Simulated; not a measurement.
All-electron atom: neutral rutherfordium in [Rn] 5f14 6d3 7p1 (not the ground configuration). Calculated with a radial shooting solver on a logarithmic mesh with Libxc functionals: Dirac Kohn-Sham, BLYP, spin-unpolarised, spherical densities, finite nucleus; open shells fill j = l - 1/2 first; Fermi nuclear charge, rms radius 5.95 fm (estimated from 0.836 A^(1/3) + 0.57 fm).

Unscreened Slater integrals over Kohn-Sham orbitals (eV). Large and small components are both included. Empty in this configuration: 6d5/2.

integral,value
"F0(7p1/2,7p1/2)",5.4494
"F0(7p1/2,6d3/2)",6.4717
"G1(7p1/2,6d3/2)",2.4912
"F0(7p1/2,5f7/2)",7.1750
"G4(7p1/2,5f7/2)",0.18770
"F0(7p1/2,5f5/2)",7.1848
"G2(7p1/2,5f5/2)",0.20113
"F0(7p1/2,6d5/2)",6.2775
"G3(7p1/2,6d5/2)",1.7922
"F0(6d3/2,6d3/2)",9.1735
"F2(6d3/2,6d3/2)",4.5321
"F0(6d3/2,5f7/2)",12.074
"F2(6d3/2,5f7/2)",3.2302
"G3(6d3/2,5f7/2)",1.1920
"G5(6d3/2,5f7/2)",0.89817
"F0(6d3/2,5f5/2)",12.114
"F2(6d3/2,5f5/2)",3.1281
"G1(6d3/2,5f5/2)",1.4205
"G3(6d3/2,5f5/2)",1.0917
"F0(6d3/2,6d5/2)",8.6171
"F2(6d3/2,6d5/2)",4.1959
"G2(6d3/2,6d5/2)",4.1752
"G4(6d3/2,6d5/2)",2.6721
"F0(5f7/2,5f7/2)",25.764
"F2(5f7/2,5f7/2)",12.773
"F4(5f7/2,5f7/2)",8.3614
"F6(5f7/2,5f7/2)",6.1515
"F0(5f7/2,5f5/2)",26.169
"F2(5f7/2,5f5/2)",12.986
"F4(5f7/2,5f5/2)",8.5075
"G2(5f7/2,5f5/2)",12.958
"G4(5f7/2,5f5/2)",8.4928
"G6(5f7/2,5f5/2)",6.2517
"F0(5f7/2,6d5/2)",10.920
"F2(5f7/2,6d5/2)",2.6176
"F4(5f7/2,6d5/2)",1.2319
"G1(5f7/2,6d5/2)",1.1550
"G3(5f7/2,6d5/2)",0.88378
"G5(5f7/2,6d5/2)",0.66967
"F0(5f5/2,5f5/2)",26.592
"F2(5f5/2,5f5/2)",13.222
"F4(5f5/2,5f5/2)",8.6726
"F0(5f5/2,6d5/2)",10.950
"F2(5f5/2,6d5/2)",2.5275
"F4(5f5/2,6d5/2)",1.1669
"G1(5f5/2,6d5/2)",1.0236
"G3(5f5/2,6d5/2)",0.80429
"G5(5f5/2,6d5/2)",0.61497
"F0(6d5/2,6d5/2)",8.1419
"F2(6d5/2,6d5/2)",3.9543
"F4(6d5/2,6d5/2)",2.5197

Time and hardware: the run behind this needed 0.24 s (wall time) on one thread (processor not recorded).
